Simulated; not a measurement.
Someone proposes this structure and relaxes it. AlBr3 (intended: SMILES [Br][Al]([Br])[Br]), all coordinates scaled by 1.25.

```xyz
4

Al    -0.0018    -0.0014     0.0011
Br    -2.2607    -1.6625    -0.0870
Br    -0.0284     2.4781    -1.3129
Br     2.2909    -0.8142     1.3988
```
Charge 0, spin multiplicity 1.

Task: Does this structure survive relaxation with B3LYP (VWN5)-D3(BJ)/def2-TZVP, restricted as run, and what comes out?

Result: After 7 energy evaluations the energy has fallen by 80.6 kcal/mol and the intended bonds are there. The end point (D3h): minimum.

Final geometry:
Bond lengths (Å): Al1–Br2 2.239, Al1–Br3 2.239, Al1–Br4 2.239; angles (°): Br2–Al1–Br3 120.0, Br2–Al1–Br4 120.0, Br3–Al1–Br4 120.0.

Bonds are judged by distance (1.2 times the sum of covalent radii, 1.32 for bridging hydrogen, 1.5 where pieces are held stiffly; atoms across a flat four-ring of two O, N, S or halogen bridges, and doubly bridged s-block atoms, are not joined).
